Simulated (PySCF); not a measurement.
Radial density of Rn²⁺ (radon, charge +2)

UHF, [Xe] 4f14 5d10 6s1 6p5, 6s spin antiparallel (an excited configuration). Computed with PySCF 2.14 in aug-cc-pVTZ-DK3, with the spin-free X2C one-electron Hamiltonian (Gaussian nucleus).

```csv
r (bohr),4πr²ρ (e/bohr),4πr²(ρα − ρβ)
0.0135,115.4,0.0020
0.0227,110.6,0.0073
0.0382,158.0,-0.0127
0.0642,143.4,0.0002
0.108,146.6,-0.0176
0.182,115.3,0.0004
0.306,107.1,-0.0281
0.514,51.90,-0.0953
0.865,27.76,0.0730
1.45,8.347,-0.4772
2.45,2.898,0.1899
4.12,0.2034,0.0559
6.92,0.0006788,0.0002
```

Densities and radii are taken from the X2C orbitals without a picture-change correction, which distorts them close to the nucleus.

Spin-orbit coupling, absent here, splits the open shell strongly. With the s spin flipped the determinant is a mixture of two multiplicities, not a spectroscopic state.
